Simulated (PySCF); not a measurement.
An unknown gives this computed stick spectrum. Level of theory: TDDFT CAM-B3LYP/def2-SVPD, vertical, gas phase, core orbitals frozen in the response (PySCF 2.14.0, density-fitted response routines). Geometries: PBE0-D3(BJ)/def2-SVP, one conformer each.

```
state  E (eV)       f   main configurations (H = HOMO, L = LUMO)
   S1    9.41   0.027                                  H→L (88%)
   S2    9.70  0.0090                                H→L+1 (80%)
   S3   10.11   0.029                                H→L+2 (82%)
   S4   10.46   0.045                   H→L+3 (75%), H-1→L (14%)
   S5   11.03  0.0043                   H-1→L (64%), H→L+3 (14%)
   S6   11.27  0.0051  H-1→L+1 (58%), H→L+4 (12%), H-1→L+3 (10%)
   S7   11.53   0.026  H-1→L+2 (42%), H-3→L (22%), H-2→L+1 (11%)
   S8   11.59  0.0035                 H-2→L (72%), H-3→L+1 (12%)
   S9   11.64  0.0028    H-3→L (37%), H-1→L+2 (16%), H→L+5 (13%)
  S10   11.68   0.035    H→L+4 (34%), H-4→L (29%), H-1→L+1 (11%)
```

Question: Which candidate is it?
A. `C(F)(C(F)F)F`
B. `C#C[C@@H]1C[C@@H]2C[C@@H]21`
C. `C1[C@H]2[C@@H]3[C@H]2[C@@H]2[C@H]1[C@H]32`

Answer: A. Its S1, at 9.41 eV, is the highest among the candidates; the nearest of the others has S1 at 6.47 eV. S1 is HOMO→LUMO (88%). Löwdin shares by element: HOMO carbon 35%, fluorine 28% or more (atoms not listed hold the other 37%); LUMO carbon 47%, hydrogen 26% (atoms not listed hold the other 27%). At the same level the other candidates give, for their lowest levels:
- `C1[C@H]2[C@@H]3[C@H]2[C@@H]2[C@H]1[C@H]32`: 6.47 eV (f 0.000); 6.80 eV (f 0.000); 7.18 eV (f 0.000); 7.38 eV (f 0.005); 7.70 eV (f 0.000); T1 6.27 eV; HOMO -7.81, LUMO 1.55 eV
- `C#C[C@@H]1C[C@@H]2C[C@@H]21`: 6.39 eV (f 0.000); 6.64 eV (f 0.004); 6.65 eV (f 0.001); 7.43 eV (f 0.009); 7.56 eV (f 0.054); HOMO -8.88, LUMO 1.43 eV

The values belong to the conformer `[F:1][CH:2]([F:3])[CH:4]([F:5])[F:6]`: F1–C2–C4–F5 -70°.
Triplets come from the Tamm–Dancoff approximation.

Run times: 3 timed runs behind this (TDDFT CAM-B3LYP/def2-SVPD; inputs of 8 to 15 atoms) took 23 s to 1.7 min of wall time each, on one thread of Arm Neoverse V2 (where recorded). Some hosts were shared with other jobs.
